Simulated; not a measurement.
`CC1(F)C=N1` + H₂Se → `FC1([SeH])C=N1` + CH₄  (substitution at a C–C bond)

Computed with an electronic-structure code on PBE0-D4/def2-TZVP structures; ΔE is electronic, products minus reactants. CCSD(T)/CBS adds triple-zeta CCSD(T) − MP2 to the extrapolated MP2 energy (def2 sets, frozen cores). This one scheme is used for every species. Functionals use def2-TZVPP. B3LYP here is the variant with VWN-RPA as its local correlation; programs differ in this. HSE06 is defined as in plane-wave codes. For Se outer-core shells are correlated without core-valence functions, which leaves a few kJ/mol of doubt a bond. Scalar relativity is left out up to krypton. Each species was taken in one conformer, which may not be the lowest.

```json
{"level": "BLYP-D4", "ΔE (kJ/mol)": "15.3", "difference from CCSD(T)/CBS": "-11.2"}
{"level": "B3LYP-D4", "ΔE (kJ/mol)": "21.7", "difference from CCSD(T)/CBS": "-4.8"}
{"level": "r2SCAN0-D4", "ΔE (kJ/mol)": "27.6", "difference from CCSD(T)/CBS": "1.1"}
{"level": "ωB97X-V", "ΔE (kJ/mol)": "27.2", "difference from CCSD(T)/CBS": "0.7"}
{"level": "PBE-QIDH", "ΔE (kJ/mol)": "27.6", "difference from CCSD(T)/CBS": "1.1"}
{"level": "HSE06", "ΔE (kJ/mol)": "26.5", "difference from CCSD(T)/CBS": "0.0"}
{"level": "CCSD/def2-SVP", "ΔE (kJ/mol)": "42.7", "difference from CCSD(T)/CBS": "16.2"}
{"level": "MP2/def2-TZVPP", "ΔE (kJ/mol)": "21.0", "difference from CCSD(T)/CBS": "-5.5"}
{"level": "CCSD(T)/def2-TZVPP", "ΔE (kJ/mol)": "26.1", "difference from CCSD(T)/CBS": "-0.4"}
{"level": "HF/def2-QZVPP", "ΔE (kJ/mol)": "39.3", "difference from CCSD(T)/CBS": "12.8"}
{"level": "CCSD(T)/CBS", "ΔE (kJ/mol)": "26.5", "difference from CCSD(T)/CBS": "0"}
```

**Question.** What do rigid-rotor, harmonic-oscillator terms from PBE0-D4/def2-TZVP frequencies (298.15 K, 1 bar) make of the CCSD(T)/CBS value? (Best estimate.)

**Answer.** Computed: ΔZPE = +2.1 kJ/mol, ΔH = +29.9 kJ/mol, ΔS = -8 J/(mol·K), ΔG = +32.4 kJ/mol.

Largest T1 diagnostic among the species: 0.011.

The D4 term adds −3.4 kJ/mol with B3LYP and −1.6 kJ/mol with PBE0; it sums over pairs of atoms, weighted by their polarisabilities, and B3LYP, whose exchange is more repulsive, gets the larger term. From r2SCAN to r2SCAN0 (25 % exact exchange), in def2-TZVPP and without D4, ΔE moves by +5.0 kJ/mol.

CCSD(T)/CBS has its own doubt, a few kJ/mol and more with outer-core shells, so smaller differences from it don't rank the levels.

Wall times of runs on species here (3 to 9 atoms): BLYP-D4/def2-TZVPP single point (4 runs), 0.25 to 1.8 s each on 2 to 4 threads; B3LYP-D4/def2-TZVPP single point (4 runs), 0.4 to 3.7 s each on 2 to 4 threads; CCSD(T)/def2-SVP single point (4 runs), 0.2 to 4.7 s each on 2 to 4 threads; CCSD(T)/def2-QZVPP single point (2 runs), 4.8 to 7.5 s each on 2 threads; MP2/def2-QZVPP single point (2 runs), 16 to 23 s each on 2 to 4 threads; PBE0-D4/def2-TZVP vibrational analysis (4 runs), 1.7 s to 1.9 min each on 2 to 4 threads. They ran on various AMD EPYC, Arm Neoverse and Intel Xeon processors (where recorded). Some hosts were shared, so the times are rough. The program was a development build.
